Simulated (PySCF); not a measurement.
Predicted microwave data (PySCF 2.14.0, PBE0-D3(BJ)/def2-SVP geometry optimisation, gas phase) for one isomer of C6H11NSi2:

- Rotational constants: A = 2113, B = 691.7, C = 620.4 MHz
- Dipole components: |μa| = 1.04 D, |μb| = 1.33 D, |μc| = 0.82 D
- Inertial defect: -155.24 u·Å²
- κ: -0.90

Question: Which candidate fits, each taken in the one conformer that was computed?
A. `[N:1]#[C:2]/[CH:3]=[CH:4]\[CH2:5][SiH2:6]/[CH:7]=[CH:8]/[SiH3:9]` with C3–C4–C5–Si6 -101°, C4–C5–Si6–C7 59°, C5–Si6–C7–C8 52°
B. `[cH:1]1[cH:2][cH:3][n:4]([CH:5]2[SiH2:6][CH2:7][SiH2:8]2)[cH:9]1` with C3–N4–C5–Si6 -57°, N4–C5–Si6–C7 150°, C5–Si6–C7–Si8 -21°, Si6–C7–Si8–C5 21°, N4–C5–Si8–C7 -150°
C. `[NH2:1][SiH2:2][SiH2:3][c:4]1[cH:5][cH:6][cH:7][cH:8][cH:9]1` with H–N1–Si2–Si3 172° and -50°, N1–Si2–Si3–C4 39°, Si2–Si3–C4–C5 -79°
D. `[N:1]#[C:2][Si@@H:3](/[CH:4]=[CH:5]/[SiH3:6])[CH:7]1[CH2:8][CH2:9]1` with C2–Si3–C4–C5 2°, C2–Si3–C7–C8 151°
E. `[CH3:1][C:2]#[C:3][C:4]#[C:5][CH2:6][N:7]([SiH3:8])[SiH3:9]` with C5–C6–N7–Si8 -85°

Answer: C. It is N[SiH2][SiH2]c1ccccc1, a near-prolate asymmetric top, point group C1. The candidates at the same level (rigid rotor, commonest isotopes):

```csv
SMILES,A (MHz),B (MHz),C (MHz),μa (D),μb (D),μc (D),Δ (u·Å²),point group,rotor
CC#CC#CCN([SiH3])[SiH3],2119,398.9,373.5,1.17,0.00,0.08,-152.52,–,near-prolate asymmetric top
N[SiH2][SiH2]c1ccccc1,2113,691.7,620.4,1.04,1.33,0.82,-155.24,C1,near-prolate asymmetric top
N#C/C=C\C[SiH2]/C=C/[SiH3],1282,845.4,567.7,2.63,1.89,1.72,-101.72,C1,asymmetric top
c1ccn(C2[SiH2]C[SiH2]2)c1,2723,703.9,659.3,2.56,0.03,0.80,-137.07,near Cs,near-prolate asymmetric top
N#C[Si@@H](/C=C/[SiH3])C1CC1,1723,556.0,441.8,0.88,3.74,0.21,-58.29,C1,asymmetric top
```

`CC#CC#CCN([SiH3])[SiH3]` has B 42 % too low; `c1ccn(C2[SiH2]C[SiH2]2)c1` has A 29 % too high; `N#C[Si@@H](/C=C/[SiH3])C1CC1` has C 29 % too low; `N#C/C=C\C[SiH2]/C=C/[SiH3]` has A 39 % too low. No structure here is proved a minimum.

Time and hardware: 5 timed runs behind this (PBE0-D3(BJ)/def2-SVP geometry optimisation; inputs of 20 atoms) needed 1.8 to 4.2 min of wall time each (median 3.2 min), on one thread of various AMD EPYC and Arm Neoverse processors. The hosts were shared with other jobs, which can slow a run.
